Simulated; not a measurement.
The mean radii <r> (bohr) of the occupied orbitals of an atom or ion are listed with their occupations. Method: Dirac Kohn-Sham, PBE, spin-unpolarised, spherical densities, point nucleus; computed with a radial shooting solver on a logarithmic mesh with Libxc functionals.

orbital  occ.      <r>
1s1/2       2  0.01455
2s1/2       2  0.06041
2p1/2       2  0.04921
2p3/2       4  0.05890
3s1/2       2   0.1571
3p1/2       2   0.1480
3p3/2       4   0.1655
3d3/2       4   0.1431
3d5/2       6   0.1484
4s1/2       2   0.3436
4p1/2       2   0.3429
4p3/2       4   0.3786
4d3/2       4   0.3779
4d5/2       6   0.3888
4f5/2       6   0.3850
4f7/2       8   0.3907
5s1/2       2   0.7322
5p1/2       2   0.7682
5p3/2       4   0.8494
5d3/2       4   0.9791
5d5/2       6    1.010
6s1/2       2    1.676
6p1/2       2    1.910
6p3/2       4    2.159
7s1/2       1    4.307

Name the element and its charge. Open shells, if any, are shared by 2j + 1.

Answer. Z = 88, radium, charge +1: Ra+ in [Rn] 7s1. The 1s radius gives Z: for a bare nucleus <r> = (2 gamma + 1)/(2Z) with gamma = sqrt(1 - (Z/c)^2), 0.01439 bohr for Z = 88, and screening makes it slightly larger (0.01455 here). The occupations add up to 87, and the charge is Z minus that.

Timing: the run behind this needed 0.18 s (wall time) on one thread (processor not recorded).
